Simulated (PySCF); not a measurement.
## Magnetic susceptibility: MgBr2(SPMe3)2, C₆H₁₈Br₂MgP₂S₂

Geometry (Å), atoms numbered from 1 in this order:
```xyz
31

Mg   -0.429    0.001   -0.733
Br    0.720   -0.005    1.458
Br    1.246    0.023   -2.495
S    -1.808    2.191   -0.813
P    -0.429    3.406   -0.103
C     1.306    3.138   -0.621
C    -0.818    5.099   -0.675
C    -0.402    3.526    1.723
H     1.897    4.010   -0.348
H     1.343    2.990   -1.702
H     1.719    2.257   -0.128
H    -0.127    5.821   -0.245
H    -0.752    5.125   -1.762
H    -1.838    5.341   -0.380
H    -0.067    2.582    2.152
H    -1.414    3.737    2.068
H     0.271    4.323    2.033
S    -1.779   -2.205   -0.840
P    -0.384   -3.409   -0.143
C    -0.358   -3.551    1.681
C    -0.750   -5.100   -0.736
C     1.348   -3.113   -0.656
H     0.323   -4.344    1.983
H    -1.368   -3.778    2.022
H    -0.035   -2.609    2.122
H    -0.050   -5.818   -0.314
H    -1.767   -5.360   -0.444
H    -0.683   -5.112   -1.823
H     1.749   -2.233   -0.152
H     1.384   -2.951   -1.734
H     1.950   -3.981   -0.394
```

Method used: GIAO KT3/def2-SVP magnetisability, rotational g tensor and spin-rotation constants, non-relativistic, gas phase (PySCF). Geometry: GFN2-xTB.

The calculation is non-relativistic, which matters for the atoms heavier than Zn.

Problem. What are the magnetisability and the molar susceptibility?

Solution. Isotropic -3791 × 10⁻³⁰ J/T², or -228.3 × 10⁻⁶ cm³/mol; principal values -3809, -3804, -3760 × 10⁻³⁰ J/T², anisotropy 47 × 10⁻³⁰ J/T² (root of half the summed squared differences of the principal values). The susceptibility is in cgs units.

Problem. Split it along the inertial axes a, b, c into diamagnetic and paramagnetic parts about the centre of mass, with the quadrupole moment.

Solution. 
| axis | χ (10⁻⁶ cm³/mol) | diamagnetic (10⁻⁶ cm³/mol) | paramagnetic (10⁻⁶ cm³/mol) | summed x² of all electrons (Å²) | quadrupole Θ (D Å) |
| --- | --- | --- | --- | --- | --- |
| a | -229.4 | -2909.7 | 2680.3 | 1415.8 | +67.87 |
| b | -227.4 | -7119.5 | 6892.1 | 423.5 | -36.93 |
| c | -228.1 | -7803.0 | 7574.9 | 262.4 | -30.94 |

Anisotropies 2χaa − χbb − χcc = -3.3 and 2χbb − χaa − χcc = +2.6 × 10⁻⁶ cm³/mol. Θ is traceless in Buckingham's convention.

Problem. And the rotational g tensor?

Solution. 
| axis | rotational constant (GHz) | g | nuclear part | electronic part |
| --- | --- | --- | --- | --- |
| a | 0.3997 | -0.0062 | 0.4971 | -0.5032 |
| b | 0.1708 | +0.0022 | 0.5552 | -0.5530 |
| c | 0.1523 | +0.0017 | 0.5437 | -0.5420 |

Asymmetric top; isotopes 79Br, 12C, 1H, 24Mg, 31P, 32S; no vibrational averaging.

Timing: the PySCF run behind this (31 atoms in its input) took 9.5 min (wall time) on one thread of Intel Xeon at 2.5 GHz, with a peak memory of 1.8 GiB. The host was shared with other jobs, which can slow a run.
